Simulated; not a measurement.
Input:

Input:
```yaml
crystal:
  periodic: [false, false, false]
  atoms:
    - {symbol: Pb, position_ang: [-0.00000000, -0.00000000, -0.17080970]}
    - {symbol: O, position_ang: [0.00000000, 0.00000000, 1.75079948]}
basis:
  gaussian:
    orbitals: def2-TZVPD
hamiltonian:
  xc: {name: wB97M-V}
magnetization: {spin_polarized: true, initial_magnetization: 2}
```

**Question.** Predict the final energy.

**Answer.** -267.92762 Eh (wB97M-V/def2-TZVPD). The basis has 96 functions.

This state (charge 0, triplet) is run at the relaxed geometry of the species with charge 0 and multiplicity 1, and is a spin state other than that species' own.
